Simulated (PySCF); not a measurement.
A survey of ¹⁹F NMR shifts

How the numbers were obtained: shielding tensors at PBE0/pcSseg-1 (GIAO), coordinates at the GFN2-xTB level, in PySCF 2.14.0 with density-fitted response routines (non-relativistic Hamiltonian, fast rotation and ring inversion assumed for equivalent nuclei, one computed conformer, no solvent).

Shieldings were converted by a linear fit to measured shifts: ¹⁹F: δ = 146.13 − 0.903σ +14.6 on sp3 carbon (rms 6.0 ppm, 223 shifts, 7.0 ppm with the 5 outliers that the fit left out vs CFCl3, solution or neat liquid). A few per cent of atoms miss by over 2 rms, more outside the fitted compound classes.

Question: Order these by ¹⁹F shift, lowest first.
A. O=C(F)c1sccc1Cl
B. CN[Si@H](N[SiH3])C1(F)CC1
C. F/C=C/CO[SiH3]
D. C[P@](=O)(C[SiH3])C(F)(F)F
E. C[C@@H]1CC[C@@H](F)O1

Answer: B (-214.9 ppm, fluorine on an sp3 carbon), C (-127.3 ppm, vinylic fluorine), E (-113.4 ppm, fluorine on an sp3 carbon), D (-75.1 ppm, fluorine of a CF3 group), A (27.1 ppm, fluorine bonded to C).

Time and hardware: 5 timed runs behind this (PBE0/pcSseg-1 NMR shielding; inputs of 11 to 22 atoms) took 20 s to 1.7 min of wall time each (median 37 s), on one thread of Arm Neoverse N1 or Intel Xeon at 2.5 GHz (where recorded). Some hosts were shared with other jobs, which can slow a run.
